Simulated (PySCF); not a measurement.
C₃H₅BFNO, SMILES C1(F)=CN(C)B1O. Atoms are numbered in the order given.

```xyz
12

C     -2.2730     0.1982    -0.1157
N     -0.9193     0.0209    -0.6090
C     -0.2034    -1.2125    -0.2662
C      0.9207    -0.6727     0.2464
F      2.0862    -1.2244     0.5695
B      0.2590     0.7270    -0.0533
O      0.5441     2.0249     0.1162
H     -2.3781     0.0161     0.9756
H     -2.9707    -0.4802    -0.6355
H     -2.6128     1.2262    -0.3222
H     -0.5555    -2.2216    -0.5053
H     -0.1370     2.6211    -0.2244
```
Charge 0, spin multiplicity 1.

Geometry optimised at B3LYP-D3(BJ)/def2-SVP. This is a generated structure with no PubChem entry under its InChIKey; it may be hypothetical. One conformer was computed; it need not be the lowest.

Computed with PBE/def2-TZVP (PySCF).

ESP charges are fitted to the potential on shells at 1.4 to 2.0 van der Waals radii. Atomic charges (e):

```json
[
 {"atom": "C1", "IAO": "-0.32", "meta-Löwdin": "-0.25", "Löwdin": "-0.32", "ESP fit": "-0.40", "Mulliken": "-0.29"},
 {"atom": "N2", "IAO": "-0.34", "meta-Löwdin": "-0.27", "Löwdin": "0.20", "ESP fit": "-0.37", "Mulliken": "-0.15"},
 {"atom": "C3", "IAO": "-0.06", "meta-Löwdin": "-0.04", "Löwdin": "-0.07", "ESP fit": "-0.12", "Mulliken": "-0.07"},
 {"atom": "C4", "IAO": "0.08", "meta-Löwdin": "0.10", "Löwdin": "-0.22", "ESP fit": "-0.01", "Mulliken": "0.11"},
 {"atom": "F5", "IAO": "-0.23", "meta-Löwdin": "-0.23", "Löwdin": "0.22", "ESP fit": "-0.13", "Mulliken": "-0.16"},
 {"atom": "B6", "IAO": "0.41", "meta-Löwdin": "0.32", "Löwdin": "-0.76", "ESP fit": "0.55", "Mulliken": "0.12"},
 {"atom": "O7", "IAO": "-0.48", "meta-Löwdin": "-0.45", "Löwdin": "0.25", "ESP fit": "-0.60", "Mulliken": "-0.32"},
 {"atom": "H8", "IAO": "0.11", "meta-Löwdin": "0.09", "Löwdin": "0.11", "ESP fit": "0.13", "Mulliken": "0.10"},
 {"atom": "H9", "IAO": "0.15", "meta-Löwdin": "0.12", "Löwdin": "0.12", "ESP fit": "0.18", "Mulliken": "0.13"},
 {"atom": "H10", "IAO": "0.14", "meta-Löwdin": "0.12", "Löwdin": "0.12", "ESP fit": "0.14", "Mulliken": "0.11"},
 {"atom": "H11", "IAO": "0.16", "meta-Löwdin": "0.13", "Löwdin": "0.13", "ESP fit": "0.20", "Mulliken": "0.12"},
 {"atom": "H12", "IAO": "0.37", "meta-Löwdin": "0.36", "Löwdin": "0.22", "ESP fit": "0.44", "Mulliken": "0.32"}
]
```

### Question
Give the Mayer and Wiberg (Löwdin basis) orders of the bonds. (Estimate from the structure and the level; the computed values follow.)

### Answer

```json
[
 {"bond": "C1–N2", "Mayer": "0.94", "Wiberg": "1.32"},
 {"bond": "N2–C3", "Mayer": "0.96", "Wiberg": "1.17"},
 {"bond": "C3–C4", "Mayer": "1.65", "Wiberg": "1.81"},
 {"bond": "C4–F5", "Mayer": "1.09", "Wiberg": "1.79"},
 {"bond": "N2–B6", "Mayer": "1.12", "Wiberg": "1.31"},
 {"bond": "C4–B6", "Mayer": "1.09", "Wiberg": "1.12"},
 {"bond": "B6–O7", "Mayer": "1.44", "Wiberg": "2.08"},
 {"bond": "C1–H8", "Mayer": "0.94", "Wiberg": "0.91"},
 {"bond": "C1–H9", "Mayer": "0.97", "Wiberg": "0.92"},
 {"bond": "C1–H10", "Mayer": "0.97", "Wiberg": "0.91"},
 {"bond": "C3–H11", "Mayer": "0.93", "Wiberg": "0.87"},
 {"bond": "O7–H12", "Mayer": "0.87", "Wiberg": "0.93"}
]
```
